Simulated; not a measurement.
Input:

Input:
```yaml
crystal:
  periodic: [false, false, false]
  atoms:
    - {symbol: F, position_ang: [-0.00000000, -0.00000000, -1.20332382]}
    - {symbol: B, position_ang: [0.00000000, 0.00000000, 0.02582666]}
    - {symbol: O, position_ang: [0.00000000, 0.00000000, 1.33759763]}
basis:
  gaussian:
    orbitals: cc-pVTZ-DK
total_charge: 1
magnetization: {spin_polarized: true, initial_magnetization: 1}
correlation: {method: ccsd_t, electrons: outside_noble_gas}
```

Q: Which total energy does the run end on?

A: -199.41371 Eh (X2C-CCSD(T)/cc-pVTZ-DK). The basis has 90 functions.
